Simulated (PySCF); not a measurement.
# Electron correlation in Re⁺ (rhenium, charge +1)

[Xe] 4f14 5d4 6s1 6p1, one real determinant (an excited configuration). Computed with PySCF 2.14 in aug-cc-pVTZ-PP with ECP60MDF, with scalar relativity through the core potential. Frozen: 5s2 5p6; 6 electrons correlated.

```tsv
level	correlation energy (mhartree)
CCSD	-69.53
(T)	-1.78
CCSD(T)	-71.31
```

Diagnostics: T1 = 0.067, D1 = 0.2299, largest double amplitude 0.096.

The real determinant used has ⟨L²⟩ near 8 against 12 for a pure F term, so it mixes terms. Spin-orbit coupling, absent here, splits the open shell strongly. T1 exceeds 0.03, a sign that the reference determinant is poor.

Cost of the coupled-cluster step: about 21 core-seconds, for 6 correlated electrons.

The reference is one real determinant that mixes LS terms of this configuration.
